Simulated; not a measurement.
Results of a calculation; reference values are marked as such.
Neutral cadmium, configuration [Kr] 4d10 5s2. Code: a radial shooting solver on a logarithmic mesh with Libxc functionals. Model: Dirac Kohn-Sham, B86b exchange with PBE correlation, spin-unpolarised, spherical densities, point nucleus.

Normalised radial functions P(r) = r R(r) (large component), r in bohr:

r           4d5/2
0.004461   0.0001
0.005152   0.0001
0.005998   0.0002
0.006927   0.0003
0.007999   0.0005
0.009238   0.0007
0.01067    0.0011
0.01232    0.0017
0.01423    0.0025
0.01643    0.0037
0.01913    0.0056
0.0221     0.0082
0.02552    0.0119
0.02947    0.0172
0.03403    0.0247
0.03931    0.0351
0.04539    0.0493
0.05242    0.0683
0.06103    0.0948
0.07048    0.1272
0.0814     0.1673
0.09401    0.2152
0.1086     0.2698
0.1254     0.3286
0.1448     0.3867
0.1672     0.4372
0.1947     0.4722
0.2248     0.4769
0.2597     0.4434
0.2999     0.3636
0.3463     0.2342
0.4        0.0592
0.4619    -0.1497
0.5335    -0.3729
0.621     -0.5973
0.7172    -0.7729
0.8283    -0.8905
0.9566    -0.9393
1.105     -0.9210
1.276     -0.8482
1.473     -0.7392
1.702     -0.6125
1.981     -0.4769
2.288     -0.3583
2.642     -0.2563
3.051     -0.1738
3.524     -0.1109
4.07      -0.0660
4.7       -0.0364
5.428     -0.0183
6.319     -0.0079
7.298     -0.0032
8.428     -0.0011
9.734     -0.0003

4d5/2: eigenvalue -11.473 eV, 1 radial node at r = 0.417 bohr, <r> = 1.30 bohr, 90 % of the charge inside 2.08 bohr.

Cost: the run behind this needed 0.12 s of wall time on one thread (processor not recorded).
